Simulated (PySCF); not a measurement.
Compound: C2H5GeN2P.
SMILES with atom numbers: `[N:1]#[C:2]/[CH:3]=[N:4]\[GeH2:5][PH2:6]` (hydrogens: H7 on C3; H8, H9 on Ge5; H10, H11 on P6)

Method: PySCF 2.14.0, PBE0-D3(BJ)/def2-SVP geometry optimisation, gas phase; density fitting, grid level 1; the optimiser is geomeTRIC in internal coordinates, started from a GFN2-xTB structure with every atom displaced at random (about 0.01 Å).

Geometry at step 1:
```
atom  x, y, z in Å
N1      1.1788   -2.8569   -0.2018
C2      1.4600   -1.7305   -0.1912
C3      1.8982   -0.3409   -0.2163
N4      1.1878    0.6989   -0.0608
Ge5    -0.6466    0.8757    0.2561
P6     -1.8172   -1.1070    0.6230
H7      2.9784   -0.2495   -0.4207
H8     -0.7420    1.7442    1.5292
H9     -1.1485    1.6768   -0.9822
H10    -1.7944   -1.5010   -0.7615
H11    -3.0768   -0.4192    0.4981
```

Problem. What forces act on the atoms?

Solution. 
```csv
atom,Fx (eV/Å),Fy (eV/Å),Fz (eV/Å)
N1,-0.011,0.242,0.012
C2,-0.050,-0.138,0.012
C3,-0.436,0.347,0.008
N4,0.305,-0.430,-0.008
Ge5,-0.149,0.145,-0.207
P6,-0.115,-0.084,-0.210
H7,0.092,0.071,0.025
H8,0.052,-0.060,-0.113
H9,0.139,-0.142,0.249
H10,-0.010,0.087,0.233
H11,0.184,-0.038,0.000
```

The largest, 0.56 eV/Å, acts on C3; the rms over all components is 0.179 eV/Å. The forces sum to zero within rounding, as they must for an isolated molecule in no field.

Problem. Give the force on C3 in Eh/bohr and in nN.

Solution. 0.558 eV/Å ÷ 51.422 = 0.01085 Eh/bohr, and 0.558 eV/Å × 1.602 = 0.89 nN.

Problem. How far is this geometry from the end of the optimisation?

Solution. 0.026 eV above it, and 0.343 Å rms away after alignment. The bonds farthest from their final lengths, with half the difference of the two atoms' forces along the bond (positive lengthens):

| bond | now (Å) | final (Å) | force along bond (eV/Å) |
| --- | --- | --- | --- |
| Ge5–H9 | 1.558 | 1.540 | -0.30 |
| P6–H10 | 1.440 | 1.426 | -0.24 |
| P6–H11 | 1.441 | 1.432 | -0.13 |
| Ge5–H8 | 1.544 | 1.535 | -0.02 |
| N4–Ge5 | 1.870 | 1.876 | +0.23 |
| C3=N4 | 1.269 | 1.263 | -0.53 |

The angle farthest from its final value is C3–N4–Ge5, 130.3° against 126.8°.

Of the 2 listed bonds off by 0.010 Å or more, this force points towards the final length in 2.

The cost below is that of the whole optimisation. Time: 2.2 min; peak memory 0.55 GiB. Hardware: an Arm Neoverse V1 with one thread, no GPU, shared host with 32 logical CPUs at a one-minute load of 24.
